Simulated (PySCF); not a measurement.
Estimate the missing entries of this data sheet.

Species: C4H9ClOSi2.
Numbering: `[CH2:1]=[CH:2][Si@H:3]([Cl:4])[C:5](=[CH2:6])[O:7][SiH3:8]` (hydrogens: H9, H10 on C1; H11 on C2; H12 on Si3; H13, H14 on C6; H15, H16, H17 on Si8)

Conformer (atom-mapped SMILES and torsion angles): `[CH2:1]=[CH:2][Si@H:3]([Cl:4])[C:5](=[CH2:6])[O:7][SiH3:8]`: C1–C2–Si3–Cl4 -173°, C2–Si3–C5–C6 119°, Si3–C5–O7–Si8 176°.

| property | level | value |
| --- | --- | --- |
| point group of the GFN2-xTB geometry | GFN2-xTB | C1 |
| rotational constants A, B, C of the GFN2-xTB geometry | GFN2-xTB | 1.772, 0.714, 0.537 GHz |
| dipole moment | wB97X-D/def2-SVPD | ? |
| HOMO energy | wB97X-D/def2-SVPD | -9.12 eV |
| LUMO energy | wB97X-D/def2-SVPD | 0.97 eV |
| lowest singlet excitation | TDDFT wB97X-D/def2-SVPD | ? |
| strongest line among the 8 lowest singlet transitions | TDDFT wB97X-D/def2-SVPD | ? |
| lowest triplet excitation (Tamm–Dancoff) | TDA wB97X-D/def2-SVPD | 4.23 eV |
| static isotropic polarisability | wB97X-D/def2-SVPD | 114.2 au |
| electronic spatial extent ⟨r²⟩ about the centre of nuclear charge | wB97X-D/def2-SVPD | 2041 bohr² |
| 13C chemical shifts (computed TMS as zero) by class | GIAO PBE0/pcSseg-1 | 168.9 (C5), 144.9 (C1), 142.4 (C2), 108.2 (C6) ppm |
| 1H chemical shifts (computed TMS as zero) by class | GIAO PBE0/pcSseg-1 | 6.61 (H9), 6.36 (H11), 6.27 (H10), 5.37 (H12), 5.25 (H13), 5.11 (H14), 4.96 (H15/H16/H17) ppm |
| isotropic shieldings of nuclei other than C and H, by class | GIAO PBE0/pcSseg-1 | ? |

Electronic properties: PySCF, gas phase, density fitting. NMR classes are plain means over equivalent atoms (diastereotopic ones count apart unless rotation or inversion swaps them), as if these changed places fast; in this geometry the members of some classes differ.

Task: The isotropic shieldings of nuclei other than C and H, by class?

Result: 240 (O7), 374 (Si3), 393 (Si8), 988 (Cl4) ppm.

Task: Give the strongest line among the 8 lowest singlet transitions.

Result: S4 at 6.82 eV (182 nm, f = 0.221).

Task: The lowest singlet excitation?

Result: 6.23 eV (199 nm, f = 0.132).

Task: The dipole moment?

Result: 1.87 D.

No computed singlet falls in the visible range (750 to 380 nm, 1.65 to 3.26 eV); S1 lies 2.97 eV above its blue end. The dipole matches unit charges of opposite sign 0.39 Å apart (1 e·Å = 4.8032 D). The largest Löwdin shares of the HOMO are 0.36 on C6, 0.26 on C5 and 0.22 on O7. A dipole of 1.87 D is allowed in C1, and pure rotational transitions are dipole-allowed. The polarisability is 16.92 Å³ as a volume (1 au = 0.148185 Å³), or 1.33 au for each of the 86 electrons.

For the TDDFT job (wB97X-D/def2-SVPD), time: 79 s (grids of density and orbitals included); peak memory 1.1 GiB. Hardware: one thread of an Arm Neoverse V2, shared host with 192 logical CPUs at a one-minute load of 55.

One conformer stands for the species.
